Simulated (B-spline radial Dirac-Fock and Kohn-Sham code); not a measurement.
Magnetic form factor of the 5f shell of Es¹²⁺

System: einsteinium as Es¹²⁺ in the configuration [Xe] 4f14 5d10 5f5 6s2 6p2.

Input of the calculation (task.json; shells as n, l, electrons):

```json
{"items": [{
  "Z": 99,
  "q": 12,
  "cfg": [[1, 0, 2], [2, 0, 2], [2, 1, 6], [3, 0, 2], [3, 1, 6], [3, 2, 10], [4, 0, 2], [4, 1, 6], [4, 2, 10], [4, 3, 14], [5, 0, 2], [5, 1, 6], [5, 2, 10], [5, 3, 5], [6, 0, 2], [6, 1, 2]],
  "A": 252,
  "rrms": 5.8505,
  "do": ["scatter"],
  "s": [0.0, 0.05, 0.1, 0.15, 0.2, 0.25, 0.3, 0.35, 0.4, 0.45, 0.5, 0.6, 0.7, 0.8, 0.9, 1.0, 1.1, 1.2, 1.4, 1.6, 1.8, 2.0, 2.5, 3.0, 3.5, 4.0, 5.0, 6.0],
  "pz": [0, 0.1, 0.2, 0.3, 0.4, 0.5, 0.6, 0.8, 1.0, 1.2, 1.4, 1.6, 1.8, 2.0, 2.5, 3.0, 4.0, 5.0, 7.0, 10.0, 15.0, 20.0, 30.0, 40.0, 60.0, 100.0],
  "hv_scatter": [1000, 5000, 10000, 30000, 100000, 200000, 500000, 1000000]
}]}
```

Run with: `python xray_run.py task.json out`

These are calculated numbers from an atomic code on a B-spline grid; the model is configuration-average Dirac-Fock orbitals. ⟨j_K⟩ is the integral of the 5f radial density with the spherical Bessel function j_K(4πsr), s = sin θ/λ.

| s (Å⁻¹) | ⟨j0⟩ | ⟨j2⟩ | ⟨j4⟩ | ⟨j6⟩ |
| --- | --- | --- | --- | --- |
| 0 | 1.0000 | 0.0000 | 0.0000 | 0.0000 |
| 0.05 | 0.9830 | 0.0068 | 0.0000 | 0.0000 |
| 0.1 | 0.9338 | 0.0261 | 0.0003 | 0.0000 |
| 0.15 | 0.8567 | 0.0556 | 0.0013 | 0.0000 |
| 0.2 | 0.7586 | 0.0913 | 0.0038 | 0.0001 |
| 0.25 | 0.6475 | 0.1291 | 0.0084 | 0.0003 |
| 0.3 | 0.5316 | 0.1648 | 0.0156 | 0.0009 |
| 0.35 | 0.4183 | 0.1948 | 0.0255 | 0.0020 |
| 0.4 | 0.3136 | 0.2169 | 0.0376 | 0.0038 |
| 0.45 | 0.2217 | 0.2297 | 0.0515 | 0.0067 |
| 0.5 | 0.1449 | 0.2331 | 0.0661 | 0.0105 |
| 0.6 | 0.0382 | 0.2156 | 0.0936 | 0.0214 |
| 0.7 | -0.0139 | 0.1763 | 0.1136 | 0.0354 |
| 0.8 | -0.0280 | 0.1290 | 0.1224 | 0.0502 |
| 0.9 | -0.0209 | 0.0842 | 0.1203 | 0.0631 |
| 1 | -0.0051 | 0.0478 | 0.1096 | 0.0724 |
| 1.1 | 0.0113 | 0.0216 | 0.0936 | 0.0772 |
| 1.2 | 0.0244 | 0.0052 | 0.0754 | 0.0775 |
| 1.4 | 0.0368 | -0.0061 | 0.0412 | 0.0680 |
| 1.6 | 0.0344 | -0.0019 | 0.0168 | 0.0513 |

Radial moments of the shell: ⟨r²⟩ = 0.9277, ⟨r⁴⟩ = 1.341, ⟨r⁶⟩ = 2.795 in powers of bohr.
